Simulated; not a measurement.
Values are calculated unless marked as measured or tabulated.
Task: These are the eigenvalues of the occupied orbitals of an atom or ion with whole-number occupations (hartree). Level of theory: scalar-relativistic Kohn-Sham, SCAN, spin-polarised, spherical densities, finite nucleus; meta-GGA in the generalised Kohn-Sham scheme; Fermi nuclear charge, rms radius of each element as measured or else 0.836 A^(1/3) + 0.57 fm (a radial shooting solver on a logarithmic mesh with Libxc functionals).

orbital  eigenvalue
1s        -4177.825
2s        -882.8769
2p        -760.7812
3s        -313.5753
3p        -278.8891
3d        -249.0788
4s        -154.9987

Which element is it, and in what charge state? The configuration may be excited. Open shells, if any, are filled with parallel spins first.

Result: Z = 90, thorium, charge +60: Th60+ in [Ar] 3d10 4s2. The list shows which subshells hold electrons but not how many an open one holds; the 1s level, -4177.8 hartree, gives Z - s = 91.4 by -(Z - s)^2/2, which with screening and relativity narrows Z to a few neighbours, and the depths of the outer levels then fix element, charge and occupations together.

Run time: the run behind this took 0.54 s (wall time) on one thread (processor not recorded).
